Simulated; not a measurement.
Values are calculated unless marked as measured or tabulated.
Problem. The mean radii <r> (bohr) of the occupied orbitals of an atom or ion are listed with their occupations. Code: a radial shooting solver on a logarithmic mesh with Libxc functionals. Model: non-relativistic Kohn-Sham, PBE, spin-polarised, spherical densities, point nucleus.

orbital  occ.      <r>
1s          2  0.01662
2s          2  0.06959
2p          6  0.05869
3s          2   0.1734
3p          6   0.1645
3d         10   0.1426
4s          2   0.3707
4p          6   0.3704
4d         10   0.3671
4f         14   0.3550
5s          2   0.7613
5p          6   0.7913
5d         10   0.8666

Name the element and its charge. Open shells, if any, are filled with parallel spins first.

Solution. Z = 91, protactinium, charge +13: Pa13+ in [Xe] 4f14 5d10. The 1s radius gives Z: for a bare nucleus <r> = 1.5/Z, 0.01648 bohr for Z = 91, and screening makes it slightly larger (0.01662 here). The occupations add up to 78, and the charge is Z minus that.

Timing: the run behind this needed 0.3 s of wall time on one thread (processor not recorded).
